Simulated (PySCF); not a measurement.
PySCF input file for CHF₂O₃S, SMILES O=S(=O)(O)[C](F)F, multiplicity 2, PBE/def2-TZVP. Coordinates come from a TPSSh-D3(BJ)/def2-SVP optimisation. The isomer is the one that the SMILES or the coordinates give; other isomers of the formula were not compared. One conformer was computed; it need not be the lowest.

```python
import numpy as np
from pyscf import gto, scf, dft, lo
from pyscf.data import radii
from pyscf.prop.polarizability import uks as pol

mol = gto.M(
    atom='''
    O    -1.33110332    0.09927481   -1.27643814
    S    -0.70708039    0.07932512    0.03824375
    O    -1.28322446   -0.52023335    1.22170152
    O    -0.30789141    1.62090787    0.43576046
    C     0.92767228   -0.68373022   -0.18356119
    F     1.62958395   -0.83648587    0.91775894
    F     1.64357886   -0.15399721   -1.15909077
    H    -0.33345944    2.14793275   -0.38673728
    ''',
    basis='def2-TZVP',
    charge=0,
    spin=1,
    max_memory=1600,
    verbose=4,
)
mf = dft.UKS(mol, xc='pbe').density_fit(auxbasis='def2-universal-jkfit')
mf.grids.level = 3
mf.conv_tol = 1e-10
mf.max_cycle = 100
mf.kernel()
fine, coarse = mf.grids, dft.Grids(mol).set(level=1).build(with_non0tab=True)
for _ in range(3):  # follow internal instabilities
    mf.grids = coarse
    mo, _, stable, _ = mf.stability(return_status=True, nroots=4)
    mf.grids = fine
    if stable:
        break
    mf.kernel(mf.make_rdm1(mo, mf.mo_occ))
mf.analyze()

# [left out here: the lines that compute and print the populations, bond orders and multipoles]
```

Program output:

```
PySCF version 2.14.0

[INPUT] verbose = 4
[INPUT] num. atoms = 8
[INPUT] num. electrons = 65
[INPUT] charge = 0
[INPUT] spin (= nelec alpha-beta = 2S) = 1
[INPUT] symmetry False subgroup None
[INPUT] Mole.unit = angstrom
[INPUT] Symbol           X                Y                Z      unit          X                Y                Z       unit  Magmom
[INPUT]  1 O     -1.331103320000   0.099274810000  -1.276438140000 AA   -2.515420718299   0.187602201968  -2.412118499549 Bohr   0.0
[INPUT]  2 S     -0.707080390000   0.079325120000   0.038243750000 AA   -1.336188285151   0.149902751598   0.072270213476 Bohr   0.0
[INPUT]  3 O     -1.283224460000  -0.520233350000   1.221701520000 AA   -2.424942785743  -0.983098552365   2.308681278765 Bohr   0.0
[INPUT]  4 O     -0.307891410000   1.620907870000   0.435760460000 AA   -0.581830441006   3.063071947452   0.823467925314 Bohr   0.0
[INPUT]  5 C      0.927672280000  -0.683730220000  -0.183561190000 AA    1.753046542551  -1.292062858889  -0.346880376199 Bohr   0.0
[INPUT]  6 F      1.629583950000  -0.836485870000   0.917758940000 AA    3.079467362487  -1.580729201369   1.734313044971 Bohr   0.0
[INPUT]  7 F      1.643578860000  -0.153997210000  -1.159090770000 AA    3.105913909525  -0.291012550847  -2.190364108811 Bohr   0.0
[INPUT]  8 H     -0.333459440000   2.147932750000  -0.386737280000 AA   -0.630147015251   4.059004631484  -0.730827541359 Bohr   0.0

nuclear repulsion = 437.348525853202
number of shells = 83
number of NR pGTOs = 347
number of NR cGTOs = 229
basis = def2-TZVP
ecp = {}


[settings echo left out]
init E= -863.198997715328
  alpha nocc = 33  HOMO = -0.17804028635399  LUMO = -0.0503633536127757
  beta  nocc = 32  HOMO = -0.373823962443071  LUMO = -0.178040286353983

WARN: HOMO -0.17804028635399 >= LUMO -0.178040286353983

cycle= 1 E= -861.373500860806  delta_E= 1.83  |g|= 1.07  |ddm|= 2.07
  alpha nocc = 33  HOMO = -0.15550046991814  LUMO = -0.0414130248982851
  beta  nocc = 32  HOMO = -0.19438817897632  LUMO = -0.154034387137261
  HOMO = -0.155500469918  LUMO = -0.154034387137  gap/eV = 0.03989
cycle= 2 E= -857.566743711116  delta_E= 3.81  |g|= 3.17  |ddm|= 2.38
  alpha nocc = 33  HOMO = -0.150042737268691  LUMO = -0.0378137983140316
  beta  nocc = 32  HOMO = -0.296664251867111  LUMO = -0.103230239282738
  HOMO = -0.150042737269  LUMO = -0.103230239283  gap/eV = 1.27383
cycle= 3 E= -861.680855901913  delta_E= -4.11  |g|= 0.47  |ddm|= 2.09
  alpha nocc = 33  HOMO = -0.233288859874513  LUMO = -0.0362198611142967
  beta  nocc = 32  HOMO = -0.288791510955039  LUMO = -0.174674475503657
  HOMO = -0.233288859875  LUMO = -0.174674475504  gap/eV = 1.59498
cycle= 4 E= -861.746644172111  delta_E= -0.0658  |g|= 0.274  |ddm|= 0.561
  alpha nocc = 33  HOMO = -0.247707368741558  LUMO = -0.0281872534788676
  beta  nocc = 32  HOMO = -0.307153282724254  LUMO = -0.182456132983823
  HOMO = -0.247707368742  LUMO = -0.182456132984  gap/eV = 1.77558
cycle= 5 E= -861.765479523858  delta_E= -0.0188  |g|= 0.129  |ddm|= 0.208
  alpha nocc = 33  HOMO = -0.233097825933953  LUMO = -0.0329532350685973
  beta  nocc = 32  HOMO = -0.304778218759266  LUMO = -0.165743699631321
  HOMO = -0.233097825934  LUMO = -0.165743699631  gap/eV = 1.83280
cycle= 6 E= -861.772269924524  delta_E= -0.00679  |g|= 0.029  |ddm|= 0.11
  alpha nocc = 33  HOMO = -0.231863476580777  LUMO = -0.0308446761928869
  beta  nocc = 32  HOMO = -0.302574290636528  LUMO = -0.16292297322623
  HOMO = -0.231863476581  LUMO = -0.162922973226  gap/eV = 1.87597
cycle= 7 E= -861.772551668628  delta_E= -0.000282  |g|= 0.0108  |ddm|= 0.025
  alpha nocc = 33  HOMO = -0.232245763482879  LUMO = -0.0314752028079698
  beta  nocc = 32  HOMO = -0.304428454052425  LUMO = -0.16271497234316
  HOMO = -0.232245763483  LUMO = -0.162714972343  gap/eV = 1.89203
cycle= 8 E= -861.772592100786  delta_E= -4.04e-05  |g|= 0.00412  |ddm|= 0.00856
  alpha nocc = 33  HOMO = -0.232180479260933  LUMO = -0.0315186131818497
  beta  nocc = 32  HOMO = -0.304651802766925  LUMO = -0.162382257383392
  HOMO = -0.232180479261  LUMO = -0.162382257383  gap/eV = 1.89931
cycle= 9 E= -861.772597089483  delta_E= -4.99e-06  |g|= 0.00156  |ddm|= 0.00304
  alpha nocc = 33  HOMO = -0.232276052439232  LUMO = -0.0314493072710541
  beta  nocc = 32  HOMO = -0.304492780155244  LUMO = -0.162319874947599
  HOMO = -0.232276052439  LUMO = -0.162319874948  gap/eV = 1.90360
cycle= 10 E= -861.772597989794  delta_E= -9e-07  |g|= 0.000674  |ddm|= 0.00138
  alpha nocc = 33  HOMO = -0.232319937132416  LUMO = -0.0314557540476594
  beta  nocc = 32  HOMO = -0.304444863752581  LUMO = -0.162343276680275
  HOMO = -0.232319937132  LUMO = -0.16234327668  gap/eV = 1.90416
cycle= 11 E= -861.772598052358  delta_E= -6.26e-08  |g|= 0.000566  |ddm|= 0.000714
  alpha nocc = 33  HOMO = -0.232343212432248  LUMO = -0.0314627067912377
  beta  nocc = 32  HOMO = -0.304474815738518  LUMO = -0.162324016042476
  HOMO = -0.232343212432  LUMO = -0.162324016042  gap/eV = 1.90532
[...]
pop of  2 O 3dxz      0.00393 | 0.00389
pop of  2 O 3dx2-y2    0.00154 | 0.00153
pop of  2 O 4dxy      0.00022 | 0.00023
pop of  2 O 4dyz      0.00050 | 0.00049
pop of  2 O 4dz^2     0.00054 | 0.00053
pop of  2 O 4dxz      0.00050 | 0.00047
pop of  2 O 4dx2-y2    0.00025 | 0.00025
pop of  2 O 4f-3      0.00004 | 0.00004
pop of  2 O 4f-2      0.00022 | 0.00023
pop of  2 O 4f-1      0.00026 | 0.00027
pop of  2 O 4f+0      0.00023 | 0.00023
pop of  2 O 4f+1      0.00026 | 0.00026
pop of  2 O 4f+2      0.00020 | 0.00020
pop of  2 O 4f+3      0.00004 | 0.00004
pop of  3 O 1s        0.99997 | 0.99997
pop of  3 O 2s        0.86103 | 0.85833
pop of  3 O 3s        0.00296 | 0.00278
pop of  3 O 4s        0.00092 | 0.00094
pop of  3 O 5s        0.00012 | 0.00011
pop of  3 O 2px       0.93651 | 0.92016
pop of  3 O 2py       0.70941 | 0.68126
pop of  3 O 2pz       0.81614 | 0.81128
pop of  3 O 3px       0.00269 | 0.00260
pop of  3 O 3py       0.00320 | 0.00298
pop of  3 O 3pz       0.00181 | 0.00184
pop of  3 O 4px       0.00029 | 0.00026
pop of  3 O 4py       0.00122 | 0.00117
pop of  3 O 4pz       0.00046 | 0.00046
pop of  3 O 3dxy      0.00124 | 0.00107
pop of  3 O 3dyz      0.00260 | 0.00257
pop of  3 O 3dz^2     0.00277 | 0.00275
pop of  3 O 3dxz      0.00144 | 0.00144
pop of  3 O 3dx2-y2    0.00177 | 0.00178
pop of  3 O 4dxy      0.00026 | 0.00022
pop of  3 O 4dyz      0.00033 | 0.00033
pop of  3 O 4dz^2     0.00030 | 0.00030
pop of  3 O 4dxz      0.00018 | 0.00018
pop of  3 O 4dx2-y2    0.00031 | 0.00032
pop of  3 O 4f-3      0.00016 | 0.00016
pop of  3 O 4f-2      0.00004 | 0.00003
pop of  3 O 4f-1      0.00019 | 0.00019
pop of  3 O 4f+0      0.00002 | 0.00002
pop of  3 O 4f+1      0.00001 | 0.00001
pop of  3 O 4f+2      0.00018 | 0.00018
pop of  3 O 4f+3      0.00018 | 0.00017
pop of  4 C 1s        0.99993 | 0.99994
pop of  4 C 2s        0.61996 | 0.48914
pop of  4 C 3s        0.01049 | 0.00634
pop of  4 C 4s        0.00113 | 0.00083
pop of  4 C 5s        0.00014 | 0.00013
pop of  4 C 2px       0.44923 | 0.43086
pop of  4 C 2py       0.76122 | 0.24414
pop of  4 C 2pz       0.37094 | 0.30811
pop of  4 C 3px       0.00573 | 0.00569
pop of  4 C 3py       0.00282 | 0.00216
pop of  4 C 3pz       0.00849 | 0.00824
pop of  4 C 4px       0.00121 | 0.00123
pop of  4 C 4py       0.00069 | 0.00052
pop of  4 C 4pz       0.00080 | 0.00079
pop of  4 C 3dxy      0.00523 | 0.00359
pop of  4 C 3dyz      0.00266 | 0.00268
pop of  4 C 3dz^2     0.00354 | 0.00330
pop of  4 C 3dxz      0.00276 | 0.00260
pop of  4 C 3dx2-y2    0.00214 | 0.00285
pop of  4 C 4dxy      0.00068 | 0.00030
pop of  4 C 4dyz      0.00017 | 0.00017
pop of  4 C 4dz^2     0.00022 | 0.00022
pop of  4 C 4dxz      0.00075 | 0.00072
pop of  4 C 4dx2-y2    0.00036 | 0.00033
pop of  4 C 4f-3      0.00050 | 0.00054
pop of  4 C 4f-2      0.00031 | 0.00026
pop of  4 C 4f-1      0.00018 | 0.00026
pop of  4 C 4f+0      0.00026 | 0.00030
pop of  4 C 4f+1      0.00055 | 0.00047
pop of  4 C 4f+2      0.00035 | 0.00041
pop of  4 C 4f+3      0.00030 | 0.00033
pop of  5 F 1s        0.99997 | 0.99998
pop of  5 F 2s        0.91284 | 0.91120
pop of  5 F 3s        0.00253 | 0.00225
pop of  5 F 4s        0.00055 | 0.00047
pop of  5 F 5s        0.00003 | 0.00002
pop of  5 F 2px       0.90052 | 0.90183
pop of  5 F 2py       0.97538 | 0.89366
pop of  5 F 2pz       0.82854 | 0.82411
pop of  5 F 3px       0.00149 | 0.00144
pop of  5 F 3py       0.00185 | 0.00054
pop of  5 F 3pz       0.00140 | 0.00131
pop of  5 F 4px       0.00015 | 0.00015
pop of  5 F 4py       0.00010 | 0.00007
pop of  5 F 4pz       0.00013 | 0.00014
pop of  5 F 3dxy      0.00033 | 0.00033
pop of  5 F 3dyz      0.00068 | 0.00074
pop of  5 F 3dz^2     0.00137 | 0.00141
pop of  5 F 3dxz      0.00172 | 0.00174
pop of  5 F 3dx2-y2    0.00035 | 0.00036
pop of  5 F 4dxy      0.00003 | 0.00004
pop of  5 F 4dyz      0.00007 | 0.00007
pop of  5 F 4dz^2     0.00017 | 0.00017
pop of  5 F 4dxz      0.00023 | 0.00022
pop of  5 F 4dx2-y2    0.00005 | 0.00004
pop of  5 F 4f-3      0.00000 | 0.00001
pop of  5 F 4f-2      0.00003 | 0.00003
pop of  5 F 4f-1      0.00002 | 0.00003
pop of  5 F 4f+0      0.00004 | 0.00004
pop of  5 F 4f+1      0.00011 | 0.00010
pop of  5 F 4f+2      0.00004 | 0.00004
pop of  5 F 4f+3      0.00000 | 0.00001
pop of  6 F 1s        0.99997 | 0.99998
pop of  6 F 2s        0.91419 | 0.91259
pop of  6 F 3s        0.00254 | 0.00224
pop of  6 F 4s        0.00056 | 0.00048
pop of  6 F 5s        0.00003 | 0.00003
pop of  6 F 2px       0.90022 | 0.90177
pop of  6 F 2py       0.95041 | 0.87051
pop of  6 F 2pz       0.85698 | 0.85492
pop of  6 F 3px       0.00147 | 0.00142
pop of  6 F 3py       0.00188 | 0.00075
pop of  6 F 3pz       0.00133 | 0.00103
pop of  6 F 4px       0.00015 | 0.00015
pop of  6 F 4py       0.00010 | 0.00009
pop of  6 F 4pz       0.00013 | 0.00012
pop of  6 F 3dxy      0.00057 | 0.00059
pop of  6 F 3dyz      0.00097 | 0.00102
pop of  6 F 3dz^2     0.00092 | 0.00096
pop of  6 F 3dxz      0.00146 | 0.00145
pop of  6 F 3dx2-y2    0.00041 | 0.00040
pop of  6 F 4dxy      0.00007 | 0.00007
pop of  6 F 4dyz      0.00012 | 0.00012
pop of  6 F 4dz^2     0.00010 | 0.00010
pop of  6 F 4dxz      0.00019 | 0.00018
pop of  6 F 4dx2-y2    0.00005 | 0.00005
pop of  6 F 4f-3      0.00001 | 0.00001
pop of  6 F 4f-2      0.00006 | 0.00006
pop of  6 F 4f-1      0.00003 | 0.00004
pop of  6 F 4f+0      0.00002 | 0.00003
pop of  6 F 4f+1      0.00006 | 0.00006
pop of  6 F 4f+2      0.00003 | 0.00003
pop of  6 F 4f+3      0.00001 | 0.00001
pop of  7 H 1s        0.30429 | 0.30542
pop of  7 H 2s        0.00485 | 0.00479
pop of  7 H 3s        0.00331 | 0.00330
pop of  7 H 2px       0.00078 | 0.00075
pop of  7 H 2py       0.00061 | 0.00053
pop of  7 H 2pz       0.00048 | 0.00047
In total            33.00000 | 32.00000
 [note: PySCF takes these on meta-Lowdin orbitals]
 ** Mulliken atomic charges   ( Nelec_alpha | Nelec_beta ) **
charge of  0O =     -0.73999  (     4.37131      4.36868 )
charge of  1S =      1.85855  (     7.08462      7.05683 )
charge of  2O =     -0.71360  (     4.36153      4.35207 )
charge of  3O =     -0.64456  (     4.34871      4.29585 )
charge of  4C =      0.22878  (     3.25375      2.51747 )
charge of  5F =     -0.17328  (     4.63073      4.54255 )
charge of  6F =     -0.18631  (     4.63504      4.55127 )
charge of  7H =      0.37040  (     0.31432      0.31528 )
Dipole moment(X, Y, Z, Debye):  1.77656,  1.66498, -1.00028
Mulliken charges [-0.3505  0.6641 -0.3255 -0.3472  0.1833 -0.0733 -0.0895  0.3387] spin [ 2.200e-03  4.300e-02  8.900e-03  4.890e-02  7.573e-01  7.260e-02
  6.770e-02 -7.000e-04]
lowdin charges [-0.2348  0.536  -0.2045 -0.1524 -0.622   0.2565  0.2402  0.181 ] spin [0.002  0.0665 0.008  0.0494 0.6824 0.0977 0.0932 0.0009]
meta_lowdin charges [-0.74    1.8586 -0.7136 -0.6446  0.2288 -0.1733 -0.1863  0.3704] spin [ 0.0026  0.0278  0.0095  0.0529  0.7363  0.0882  0.0838 -0.001 ]
bond order O1-S2: Mayer 1.919, Wiberg (Lowdin) 2.399
bond order O1-O3: Mayer 0.063, Wiberg (Lowdin) 0.146
bond order S2-O3: Mayer 1.975, Wiberg (Lowdin) 2.440
bond order O1-O4: Mayer 0.047, Wiberg (Lowdin) 0.129
bond order S2-O4: Mayer 1.079, Wiberg (Lowdin) 1.454
bond order O3-O4: Mayer 0.026, Wiberg (Lowdin) 0.111
bond order O1-C5: Mayer 0.074, Wiberg (Lowdin) 0.153
bond order S2-C5: Mayer 0.872, Wiberg (Lowdin) 1.079
bond order O3-C5: Mayer 0.078, Wiberg (Lowdin) 0.157
bond order O4-C5: Mayer 0.066, Wiberg (Lowdin) 0.132
bond order C5-F6: Mayer 1.191, Wiberg (Lowdin) 1.972
bond order C5-F7: Mayer 1.166, Wiberg (Lowdin) 1.947
bond order F6-F7: Mayer 0.013, Wiberg (Lowdin) 0.111
bond order O4-H8: Mayer 0.851, Wiberg (Lowdin) 1.023
dipole / D [ 1.7766  1.665  -1.0003] traceless quadrupole (Buckingham) / D A [[-3.011  -2.387  -0.0371]
 [-2.387   8.4056 -2.4581]
 [-0.0371 -2.4581 -5.3945]]
ESP charges [-0.3852  0.7302 -0.3292 -0.4257  0.0731 -0.0209 -0.0493  0.4069]
Isotropic polarizability 44.4239261402
Polarizability anisotropy 2.96333671593
 [note: PySCF takes this from the diagonal elements only, so it depends on the axes; the off-diagonal elements (xy -2.71, xz -0.78, yz -2.63 bohr^3) make the true anisotropy much larger]
```

The calculation finished and met its thresholds.

Cost: very roughly 11 core-minutes.
